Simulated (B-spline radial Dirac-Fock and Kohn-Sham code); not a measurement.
# Electron momentum distribution of Mt¹⁰⁴⁺: Compton profiles

System: Mt¹⁰⁴⁺, configuration [He] 2s2 2p1 (predicted ground configuration).

The run's input, task.json:

```json
{"items": [{
  "Z": 109,
  "q": 104,
  "cfg": [[1, 0, 2], [2, 0, 2], [2, 1, 1]],
  "A": 277,
  "rrms": 6.0196,
  "do": ["scatter"],
  "s": [0.0, 0.05, 0.06, 0.07, 0.08, 0.1, 0.12, 0.14, 0.17, 0.21, 0.24, 0.29, 0.35, 0.42, 0.5, 0.6, 0.71, 0.85, 1.01, 1.21, 1.45, 1.73, 2.07],
  "pz": [0, 0.1, 0.14, 0.2, 0.28, 0.4, 0.57, 0.81, 1.1, 1.6, 2.3, 3.2, 4.6, 6.5, 9.2, 13.0, 19.0, 26.0, 37.0, 53.0, 74.0],
  "hv_scatter": [2000, 5000, 8047.8, 17479.3, 50000, 100000, 200000, 1000000]
}]}
```

Launch: `python xray_run.py task.json out`

The computed values come from an atomic code on a B-spline grid: the impulse approximation on relativistic Hartree-Fock (Dirac-Fock) wave functions, averaged over the configuration. pz is in atomic units of momentum; subshell profiles are per electron, for a selection of subshells; open shells are spread over both j values by their weights.

| pz | J total | J 1s1/2 | J 2p1/2 | J 2p3/2 |
| --- | --- | --- | --- | --- |
| 0 | 0.06087 | 0.00547 | 0.00907 | 0.0119 |
| 1.6 | 0.06070 | 0.00547 | 0.00907 | 0.0119 |
| 2.3 | 0.06052 | 0.00546 | 0.00907 | 0.0119 |
| 3.2 | 0.06020 | 0.00546 | 0.00907 | 0.0119 |
| 4.6 | 0.05950 | 0.00545 | 0.00906 | 0.0119 |
| 6.5 | 0.05818 | 0.00543 | 0.00906 | 0.0119 |
| 9.2 | 0.05565 | 0.00539 | 0.00904 | 0.0118 |
| 13 | 0.05106 | 0.00532 | 0.00896 | 0.0116 |
| 19 | 0.04246 | 0.00516 | 0.00867 | 0.0108 |
| 26 | 0.03247 | 0.00492 | 0.00798 | 0.00931 |
| 37 | 0.02055 | 0.00444 | 0.00634 | 0.00626 |
| 53 | 0.01185 | 0.00364 | 0.00384 | 0.00282 |
| 74 | 0.007425 | 0.00266 | 0.00177 | 0.000873 |

J(0) = 0.06087. The 2s1/2 subshell gives the largest part, 64 %.

Mean momentum ⟨p⟩ by subshell (a.u.): 1s1/2 164, 2s1/2 59.6, 2p1/2 75.7, 2p3/2 52.9.
